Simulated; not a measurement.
Values are calculated unless marked as measured or tabulated.
The mendelevium anion Md-, configuration [Rn] 5f14 7s2.

Level of theory: scalar-relativistic Kohn-Sham, PBE, spin-polarised, spherical densities, point nucleus; hard spherical wall at 4 bohr (a radial shooting solver on a logarithmic mesh with Libxc functionals).

Energy parts (eV):
total: -970166.30
kinetic: 1199959.62
electron-nucleus: -2513161.22
Hartree: 358341.98
exchange-correlation: -15306.68

Orbitals (lengths in bohr, moments of r in powers of bohr; r(max) is where P^2 peaks):
| orbital | occ. | eigenvalue (eV) | r(max) | <1/r> | <r^4> |
|---|---|---|---|---|---|
| 1s | 2 | -146670.5 | 0.006740 | 148.2 | 1.158e-07 |
| 2s | 2 | -28437.93 | 0.04142 | 34.91 | 0.00001511 |
| 2p | 6 | -22672.04 | 0.03660 | 27.27 | 0.00001547 |
| 3s | 2 | -7367.489 | 0.1182 | 12.70 | 0.0005323 |
| 3p | 6 | -5802.767 | 0.1237 | 10.60 | 0.0006938 |
| 3d | 10 | -4653.011 | 0.1016 | 9.712 | 0.0005441 |
| 4s | 2 | -1956.581 | 0.2622 | 5.563 | 0.01028 |
| 4p | 6 | -1448.472 | 0.2855 | 4.740 | 0.01517 |
| 4d | 10 | -1010.292 | 0.2879 | 4.272 | 0.01860 |
| 4f | 14 | -569.9866 | 0.2458 | 3.933 | 0.01867 |
| 5s | 2 | -432.8953 | 0.5324 | 2.578 | 0.1657 |
| 5p | 6 | -269.8442 | 0.5983 | 2.175 | 0.2865 |
| 5d | 10 | -119.3394 | 0.6663 | 1.826 | 0.5549 |
| 5f | 14 | 15.6786 | 0.8093 | 1.205 | 5.459 |
| 6s | 2 | -41.3239 | 1.121 | 1.070 | 4.431 |
| 6p | 6 | -6.1040 | 1.398 | 0.7865 | 13.26 |
| 6d | 0 | 20.0533 | 2.180 | 0.5316 | 37.59 |
| 6f | 0 | 41.8814 | 2.810 | 0.5360 | 60.25 |
| 7s | 2 | 18.2876 | 2.618 | 0.5049 | 53.77 |
| 7p | 0 | 31.7419 | 2.888 | 0.5385 | 61.71 |

The highest occupied level is 7s at 18.288 eV. The density falls to 0.001 e/bohr^3 at r = 3.73 bohr. The pressure on the wall is 172 GPa. Summed over all electrons, <r^2> = 70.25 bohr^2, which gives a Langevin (diamagnetic) susceptibility term of -55.6 x 10^-6 cm^3/mol.

Timing: the calculation behind this needed 0.42 s on one thread (processor not recorded).
